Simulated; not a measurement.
Ra3+, configuration [Hg] 6p5. Method: non-relativistic Kohn-Sham, PBE, spin-polarised, spherical densities, point nucleus; open shells are filled with parallel spins first (spin-orbit coupling, left out, can overturn this in heavy ions); relativity is left out, which matters for an element this heavy; computed with a radial shooting solver on a logarithmic mesh with Libxc functionals.

Normalised radial functions P(r) = r R(r), r in bohr:

r	6p up
0.001198	0.0009
0.00161	0.0016
0.002165	0.0028
0.00291	0.0050
0.003913	0.0086
0.005261	0.0146
0.007073	0.0243
0.009509	0.0393
0.01278	0.0610
0.01719	0.0895
0.02311	0.1208
0.03107	0.1438
0.04177	0.1376
0.05616	0.0781
0.07551	-0.0401
0.1015	-0.1680
0.1365	-0.1954
0.1835	-0.0366
0.2467	0.2136
0.3344	0.2699
0.4496	-0.0254
0.6044	-0.3882
0.8126	-0.3573
1.093	0.1428
1.469	0.6803
1.975	0.8293
2.655	0.5711
3.57	0.2345
4.799	0.0534
6.453	0.0057

6p up: eigenvalue -38.758 eV, 4 radial nodes at r = 0.0691, 0.192, 0.441, 1.02 bohr, <r> = 2.05 bohr, 90 % of the charge inside 2.92 bohr.

Run time: the calculation behind this needed 0.32 s of wall time on one thread (processor not recorded).
